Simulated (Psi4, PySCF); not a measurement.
Intermolecular potential of CrO3 ··· C2H4 (SMILES [O]=[Cr](=[O])=[O] and C=C), singlet. Monomers: optimised at B3LYP-D3(BJ) (def2-TZVP), held rigid. Orientation: lowest of the rigid-body minima from ten starts at GFN2-xTB (searched outside a hard wall at short contacts). Only R, the distance of the centres of mass, is varied, so the lowest point isn't the relaxed dimer. The shortest distances reach bonding range, where SAPT0 and rigid monomers are unreliable. The table gives interaction energies.

```tsv
R / Å	A	B	C
1.97	7.54	6.45	1.05
2.17	-18.40	-20.67	-22.90
2.40	-26.46	-29.62	-29.27
2.62	-25.25	-28.77	-26.92
2.83	-21.54	-25.02	-22.43
3.13	-15.81	-18.76	-15.97
3.38	-11.77	-14.11	-11.58
3.93	-5.82	-7.02	-5.45
4.62	-2.37	-3.04	-2.19
5.63	-0.74	-1.17	-0.75
6.87	-0.26	-0.35	-0.28
```

Energies in kcal/mol.

**Question.** Which curve belongs to which method? The methods are Psi4 with PBE/def2-TZVP, counterpoise-corrected; PBE0/def2-TZVP, counterpoise-corrected (Psi4); restricted B3LYP/6-31G*, spherical d, no counterpoise correction (PySCF).

**Answer.** A is PBE/def2-TZVP; B is RKS-B3LYP/6-31G*; C is PBE0/def2-TZVP.
